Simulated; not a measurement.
Values are calculated unless marked as measured or tabulated.
Effect of the nuclear size on the francium ion Fr44+, [Kr] 4d7. Level of theory: Dirac Kohn-Sham, relativistic LDA (MacDonald-Vosko exchange, VWN5 correlation), spin-unpolarised, spherical densities, finite nucleus; open shells fill j = l - 1/2 first; Fermi nuclear charge, rms radius 5.6951 fm (a radial shooting solver on a logarithmic mesh with Libxc functionals). The rms radius is varied about that value; shifts are against it.

rms radius (fm) = 5.0971: total energy shift (eV) -43.3; density at nucleus (e/bohr^3) 4.246e+06; 1s1/2 shift (meV) -16900; 2s1/2 shift (meV) -2700; 4s1/2 shift (meV) -201; 4p1/2 shift (meV) -10.4; 4d5/2 shift (meV) 7.87; 5s1/2 (empty) shift (meV) -83.0; 5p1/2 (empty) shift (meV) -4.78
rms radius (fm) = 5.1655: total energy shift (eV) -38.4; density at nucleus (e/bohr^3) 4.218e+06; 1s1/2 shift (meV) -15000; 2s1/2 shift (meV) -2400; 4s1/2 shift (meV) -179; 4p1/2 shift (meV) -9.29; 4d5/2 shift (meV) 6.99; 5s1/2 (empty) shift (meV) -73.7; 5p1/2 (empty) shift (meV) -4.25
rms radius (fm) = 5.6951: total energy shift (eV) 0; density at nucleus (e/bohr^3) 4.018e+06; 1s1/2 shift (meV) 0.000; 2s1/2 shift (meV) 0.000; 4s1/2 shift (meV) 0.000; 4p1/2 shift (meV) 0.000; 4d5/2 shift (meV) 0.000; 5s1/2 (empty) shift (meV) 0.000; 5p1/2 (empty) shift (meV) 0.000
rms radius (fm) = 5.8944: total energy shift (eV) 15.0; density at nucleus (e/bohr^3) 3.95e+06; 1s1/2 shift (meV) 5840; 2s1/2 shift (meV) 933; 4s1/2 shift (meV) 69.4; 4p1/2 shift (meV) 3.62; 4d5/2 shift (meV) -2.72; 5s1/2 (empty) shift (meV) 28.7; 5p1/2 (empty) shift (meV) 1.66
rms radius (fm) = 7.005: total energy shift (eV) 103; density at nucleus (e/bohr^3) 3.624e+06; 1s1/2 shift (meV) 40200; 2s1/2 shift (meV) 6420; 4s1/2 shift (meV) 477; 4p1/2 shift (meV) 25.1; 4d5/2 shift (meV) -18.7; 5s1/2 (empty) shift (meV) 197; 5p1/2 (empty) shift (meV) 11.5

Slopes of the eigenvalues against <r^2> in GHz/fm^2, as finite differences over the two radii next to the reference (eigenvalue slopes, not the field-shift constants of lines): 1s1/2 626000, 2s1/2 100000, 4s1/2 7440, 4p1/2 387, 4d5/2 -291, 5s1/2 (empty) 3070, 5p1/2 (empty) 177.

Timing: 5 timed runs behind this took 0.13 s of wall time each, on one thread (processor not recorded).
